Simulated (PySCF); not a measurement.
## Worked example: oscillator strength and radiative lifetime

Ga(H)(OH)2(NH3) (GaH₆NO₂), SMILES N.[GaH]([OH])[OH] (of its parts, which are bonded in the computed structure), neutral, multiplicity 1.

The structure is a stationary point at TPSSh-D3(BJ)/def2-SVP. The structure was generated by enumeration; whether it is a known compound was not checked. The values are those of a single conformer.

PySCF with TDDFT-PBE0/def2-SVPD puts the first singlet state with f over 0.02 at 6.38 eV (vertical), with the transition dipole (0.177, 0.265, -0.342) in atomic units.

**Question.** Find the oscillator strength, the wavelength and the radiative lifetime that this transition would have in vacuum if emission retraced absorption.

**Answer.** 
|μ|² = 0.2185 au, so |μ| = 1.19 D. ΔE = 6.38/27.211 = 0.2345 hartree. f = (2/3) ΔE |μ|² = 0.034 (the program prints 0.034).
λ = 1239.84/6.38 = 194 nm; ν = 51458 cm⁻¹.
Einstein's coefficient A = 0.6670 ν² f s⁻¹ (ν in cm⁻¹) = 6.0e7 s⁻¹, so τ = 1/A = 17 ns. This state is S1. The figure is the radiative limit of this one transition; relaxation, internal conversion, crossing to triplets and a medium change what is measured.
